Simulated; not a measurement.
Reactions of C$_{2}$H$_{7}$ClSn, SMILES `[CH3][SnH2][CH2]Cl`.

Isolated molecules relaxed with PBE0-D4/def2-TZVP; ΔE leaves out vibrations. CCSD(T)/CBS is the MP2 limit (def2-TZVPP, def2-QZVPP) plus CCSD(T) − MP2 in def2-TZVPP, frozen cores. This one scheme is used for every species, atoms too. Functionals use def2-TZVPP. Open shells (•) are unrestricted, without spin–orbit coupling. Spin–orbit coupling would lower the free atoms: a little for C, Cl; strongly for Sn. def2 core potentials past Kr. Bonds to Br, Se, Sn are less sure, by a few kJ/mol each and by 10 to 20 or more in all where they break to atoms, as the def2 sets lack core-valence functions. Scalar relativity is left out up to krypton. Each species was taken in one conformer, which may not be the lowest. Close contacts that the SMILES don't draw, and that count in the energies: Cl···B 2.10 Å in `[BH2][SnH2][CH2]Cl`.

| reaction | MP2/CBS(def2) (kJ/mol) | PBE-D4 (kJ/mol) | ωB97X-V (kJ/mol) | HF/CBS(def2) (kJ/mol) | CCSD(T)/CBS(def2) (kJ/mol) |
| --- | --- | --- | --- | --- | --- |
| `[CH3][SnH2][CH2]Cl` + SiH₄ → `[SiH3][SnH2][CH2]Cl` + CH₄ | -46 | -59 | -48 | -42 | -47 |
| `[CH3][SnH2][CH2]Cl` + HCl → `ClCCl` + `[CH3][SnH3]` | 61 | 43 | 45 | 40 | 57 |
| `[CH3][SnH2][CH2]Cl` + `C=N` → `C=[N][SnH2][CH3]` + `CCl` | -19 | -19 | -19 | -28 | -17 |
| `[CH3][SnH2][CH2]Cl` + `C[SiH3]` → `C[SiH2][SnH2][CH3]` + `CCl` | -44 | -56 | -47 | -45 | -46 |
| `[CH3][SnH2][CH2]Cl` → `Cl[CH2][SnH3]` + `[CH2]` (triplet) | 488 | 469 | 472 | 311 | 470 |
| `[CH3][SnH2][CH2]Cl` + `NC=[Se]` → `CNC=[Se]` + `Cl[CH2][SnH3]` | 51 | 41 | 39 | 38 | 48 |
| `[CH3][SnH2][CH2]Cl` → 2 C• + Cl• + 7 H• + Sn• | 3524 | 3536 | 3521 | 2577 | 3525 |
| `[CH3][SnH2][CH2]Cl` + `C=C` → `C=CCCl` + `[CH3][SnH3]` | 11 | -2 | 0 | -6 | 9 |
| `[CH3][SnH2][CH2]Cl` + BH₃ → `[BH2][SnH2][CH2]Cl` + CH₄ | -26 | -51 | -21 | 27 | -24 |
| `[CH3][SnH2][CH2]Cl` + `O[SiH](O)Br` → `CO[SiH](O)Br` + `Cl[CH2][SnH3]` | 99 | 80 | 75 | 66 | 89 |

Largest T1 diagnostic: 0.017, for `NC=[Se]`.

Wall times of runs on species here (2 to 14 atoms): PBE-D4/def2-TZVPP single point (22 runs), 0.25 to 3.6 s each on 2 to 4 threads, plus one NVIDIA H100 GPU for one of the runs; MP2/def2-QZVPP single point (12 runs), 3.7 to 24 s each on 2 to 4 threads, plus one NVIDIA H100 GPU for 2 of the runs. They ran on various AMD EPYC, Arm Neoverse and Intel Xeon processors (where recorded). Some hosts and some GPUs were shared, and the program was a development build.
